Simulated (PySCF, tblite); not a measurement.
Compound: C3H12GeOSi3.
Cartesian coordinates in Å at the GFN2-xTB level; atoms count from 1:
```xyz
20
C3H12GeOSi3 angstrom
C     -2.4706   -0.1803    1.0113
C     -1.5547    0.1736    0.1175
C     -1.0854   -0.7907   -0.9315
Si     0.0990   -2.1234   -0.2405
O      1.4998   -1.4830    0.2532
Si     2.6323   -0.3118    0.2669
Ge     1.5403    1.7131   -0.1598
Si    -0.7932    1.9039    0.1022
H     -2.9217   -1.1623    1.0147
H     -2.8115    0.4999    1.7731
H     -0.5938   -0.2510   -1.7460
H     -1.9446   -1.3055   -1.3648
H     -0.4543   -2.7441    0.9594
H      0.4367   -3.0664   -1.3077
H      3.6203   -0.6999   -0.7429
H      3.2102   -0.4151    1.6075
H      1.9140    2.2002   -1.5524
H      2.2281    2.8114    0.6296
H     -1.1683    2.6053    1.3371
H     -1.3878    2.6369   -1.0300
```

Jobs on this species (20 atoms, 112 electrons) with PySCF (density fitting) and tblite. Hardware of each: an Arm Neoverse N1 with one thread, shared host. Other jobs ran on the host; a repeat could differ by tens of per cent or more.

```csv
level and settings,work,basis functions,SCF cycles,wall time
PBE0/pcSseg-1,"shieldings, ring-centre shieldings, charges and field gradients",241,?,?
GFN2-xTB,Hessian by finite differences,–,–,–
GFN2-xTB,L-BFGS relaxation,–,–,–
```

Question: Fill in the missing figures.

Answer: 
- PBE0/pcSseg-1; shieldings, ring-centre shieldings, charges and field gradients: 1.9 min, 12 SCF cycles
